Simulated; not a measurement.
Reactions of `OC(O)(O)[SiH2]F`.

Program: an electronic-structure code. Geometries: PBE0-D4/def2-TZVP. ΔE: electronic, gas phase. CCSD(T)/CBS is the MP2 limit (def2-TZVPP, def2-QZVPP) plus CCSD(T) − MP2 in def2-TZVPP, frozen cores. This one scheme is used for every species. Double bonds are as drawn, so ΔE can hold a change between cis and trans. Functionals use def2-TZVPP. Elements past krypton have def2 core potentials. For I, Se outer-core shells are correlated without core-valence functions, which leaves a few kJ/mol of doubt a bond. Scalar relativity is left out up to krypton. One conformer a species, not always the lowest.

| reaction | CCSD(T)/CBS(def2) (kcal/mol) |
| --- | --- |
| `OC(O)(O)[SiH2]F` + `C/N=C\F` → `F/C=N/[SiH2]F` + `CC(O)(O)O` | -31.3 |
| `OC(O)(O)[SiH2]F` + `F[SiH](F)S` → `F[SiH2]S[SiH](F)F` + `OC(O)O` | -23.1 |
| `OC(O)(O)[SiH2]F` + `IC1CO1` → `F[SiH2]C1CO1` + `OC(O)(O)I` | -5.0 |
| `OC(O)(O)[SiH2]F` + `CN[SiH](O)O` → `CN([SiH2]F)[SiH](O)O` + `OC(O)O` | ? |
| `OC(O)(O)[SiH2]F` + `B[SeH]` → `B[Se][SiH2]F` + `OC(O)O` | ? |
| `OC(O)(O)[SiH2]F` + H₂O → `OC(O)(O)O` + `F[SiH3]` | -1.6 |
| `OC(O)(O)[SiH2]F` + `[CH3][Al]([NH2])[OH]` → `[CH3][Al]([NH2])[SiH2]F` + `OC(O)(O)O` | ? |
| `OC(O)(O)[SiH2]F` + CH₃OH → `C[SiH2]F` + `OC(O)(O)O` | -28.3 |
| `OC(O)(O)[SiH2]F` + `CC[SiH2][SiH3]` → `CC[SiH2][SiH2]F` + `OC(O)(O)[SiH3]` | 3.7 |
| `OC(O)(O)[SiH2]F` + CH₃OH → `CO[SiH2]F` + `OC(O)O` | -33.9 |

Problem. Fill in the missing values. (Best estimate.)

Solution. The program gave: `OC(O)(O)[SiH2]F` + `CN[SiH](O)O` → `CN([SiH2]F)[SiH](O)O` + `OC(O)O`: -24.5 kcal/mol; `OC(O)(O)[SiH2]F` + `B[SeH]` → `B[Se][SiH2]F` + `OC(O)O`: -20.8 kcal/mol; `OC(O)(O)[SiH2]F` + `[CH3][Al]([NH2])[OH]` → `[CH3][Al]([NH2])[SiH2]F` + `OC(O)(O)O`: +32.2 kcal/mol.

Largest T1 diagnostic: 0.013, for `F/C=N/[SiH2]F`.

Wall times of runs on species here (3 to 15 atoms): PBE0-D4/def2-TZVPP single point (25 runs), 0.2 to 15 s each on 2 to 4 threads, plus one NVIDIA H100 GPU for one of the runs; PBE0-D4/def2-TZVP vibrational analysis (16 runs), 0.8 s to 3.1 min each on 2 to 4 threads. They ran on various AMD EPYC, Arm Neoverse and Intel Xeon processors (where recorded). Some hosts and some GPUs were shared, and the program was a development build.
